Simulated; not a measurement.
Two structures of CH7BF2, singlet, reached by relaxing down either side of one saddle point (PBE0-D4/def2-TZVP). Energies are electronic, without zero-point energy. Computed with an electronic-structure code (basis: def2-TZVPP and def2-QZVPP); correlated methods freeze the cores. Extrapolation: Hartree–Fock as exp(−7.88 √X), correlation as X^−2.97. First:

```
11
angstrom
B -1.1094 -0.5326 -0.0212
C 0.3968 -0.8278 -0.4009
H -1.8740 -0.2733 -0.9044
H -1.5434 -1.0120 0.9858
H -0.1510 1.6291 0.6709
F -1.0408 1.3093 0.6851
H 1.5772 0.8915 0.0976
F 1.4560 1.7463 0.4588
H 0.4043 -1.8471 -0.8092
H 1.0874 -0.8747 0.4521
H 0.7969 -0.2083 -1.2147
```

Second:

```
atom    x (Å)    y (Å)    z (Å)
  B1  -1.7218   0.0194   0.2332
  C2   1.1683  -0.8794  -0.6803
  H3  -2.2913  -0.4950  -0.6807
  H4  -1.5222  -0.4812   1.2980
  H5   0.1066   1.9828   1.0026
  F6  -1.3061   1.2723   0.0578
  H7   1.4762  -0.1177   0.0355
  F8   0.8768   2.1226   1.4978
  H9   0.4775  -1.5788  -0.2048
 H10   2.0431  -1.4344  -1.0173
 H11   0.6928  -0.4101  -1.5419
```

Which bonds change from the first to the second?

CH₅B ([BH2][CH3]) + HF + HF → BH₂F ([BH2][F]) + CH₄ + HF; bonds formed: B1–F6, C2–H7, H5–F8; bonds broken: B1–C2, H5–F6, H7–F8.

Give the saddle point's structure and its height above each. (To be estimated.)

Computed: 78.5 kJ/mol above the first and 205.4 kJ/mol above the second (CCSD(T) at an estimated basis limit (MP2 extrapolated from triple and quadruple zeta, plus CCSD(T) − MP2 in triple zeta)).
```xyz
11
angstrom
B -0.9600 -0.1688 0.1025
C 0.5503 -0.6569 -0.5497
H -1.7734 -0.4974 -0.7112
H -1.1017 -0.5740 1.2246
H -0.0297 1.6028 0.6548
F -1.0479 1.3791 0.1843
H 0.8313 0.3278 0.3749
F 1.0360 1.3478 0.9410
H 0.2575 -1.7083 -0.5125
H 1.5746 -0.7275 -0.1294
H 0.6631 -0.3244 -1.5795
```

T1 diagnostic: at most 0.011.

Labels in which every atom is bracketed show which atoms are joined, not bond orders.

For scale, one of the runs: CCSD(T)/def2-TZVPP, 222 basis functions (an equivalent command: `dft run in.yaml --threads 4`). Time: 42 s of wall clock on 4 CPU threads; the host was shared. Peak host memory: 3.9 GiB.
